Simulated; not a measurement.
One change: `B[SiH](F)CC=N` becomes `B[SiH](F)CC`.

PBE0-D4/def2-TZVP geometries, multiplicity 1. Each molecule was computed in one conformer, which needn't be the lowest.

```
                                          property  `B[SiH](F)CC=N`
             HOMO energy (ωB97M-V/def2-TZVPP) / eV            -9.97
               LUMO energy (B3LYP/def2-TZVPP) / eV            -2.94
size of the dipole moment (ωB97M-V/def2-TZVPP) / D             1.34
                LUMO energy (PBE0/def2-TZVPP) / eV            -2.74
    size of the dipole moment (PBE/def2-TZVPP) / D             1.21
               HOMO–LUMO gap (PBE/def2-TZVPP) / eV             2.43
```

(1) Give the same properties after the change, and the shifts. (Best estimate.)

Results:

(1) The calculation gave: 
```tsv
property	`B[SiH](F)CC`	shift
HOMO energy (ωB97M-V/def2-TZVPP) / eV	-10.20	-0.23
LUMO energy (B3LYP/def2-TZVPP) / eV	-2.73	0.21
size of the dipole moment (ωB97M-V/def2-TZVPP) / D	1.66	0.32
LUMO energy (PBE0/def2-TZVPP) / eV	-2.53	0.21
size of the dipole moment (PBE/def2-TZVPP) / D	1.66	0.45
HOMO–LUMO gap (PBE/def2-TZVPP) / eV	3.23	0.80
```

With PBE0 the HOMO falls by 0.39 eV and the LUMO rises by 0.21 eV, so the gap widens by about 0.60 eV. PBE moves the HOMO by -0.59 eV and ωB97M-V by -0.23 eV. Dipoles are sizes alone; their direction can turn.

B3LYP here is the variant with VWN-RPA as its local correlation; programs differ in this.

Wall-clock times of runs on species here (13 atoms): PBE0-D4/def2-TZVPP single point (2 runs), 2.7 to 3.3 s each; wB97M-V/def2-TZVPP single point (2 runs), 11 to 14 s each; PBE0-D4/def2-TZVP relaxation (2 runs), 27 to 51 s each. They ran on 4 threads of Arm Neoverse V2. The hosts were shared, and the program was a development build.
